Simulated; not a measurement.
Results of a calculation; reference values are marked as such.
All-electron atom: Po LXXXIII in [He].

Code: a radial shooting solver on a logarithmic mesh with Libxc functionals. Model: scalar-relativistic Kohn-Sham, SCAN, spin-polarised, spherical densities, finite nucleus; meta-GGA in the generalised Kohn-Sham scheme; Fermi nuclear charge, rms radius 5.5628 fm.

Energy parts (hartree):
total: -7816.7394
kinetic: 9853.4655
electron-nucleus: -17731.3576
Hartree: 123.5500
exchange-correlation: -62.3973

Orbitals (lengths in bohr, moments of r in powers of bohr; <r^-3> diverges for s and p1/2; r(max) is where P^2 peaks):
| orbital | occ. | eigenvalue (hartree) | <r^2> | r(max) | <r^-3> | <r> |
|---|---|---|---|---|---|---|
| 1s | 2 | -3857.155 | 0.0003318 | 0.009458 | - | 0.01546 |

The highest occupied level is 1s at -104959 eV. The electron density at the nucleus is 2.953e+06 e/bohr^3 (large components only). For comparison, the ionisation energy in NIST's Atomic Spectra Database is 105064.3 eV (theoretical). In exact Kohn-Sham theory the highest level is minus the ionisation energy; the functional's error, spin-orbit coupling or QED terms that a run lacks, the filling of open shells and the uncertainty of a tabulated value can all part the two. Summed over all electrons, <r^2> = 0.0006636 bohr^2, which gives a Langevin (diamagnetic) susceptibility term of -0.000526 x 10^-6 cm^3/mol.

Beside tabulated values, note that scalar-relativistic runs lack spin-orbit coupling.

Time and hardware: the run behind this took 0.03 s (wall time) on one thread (processor not recorded).
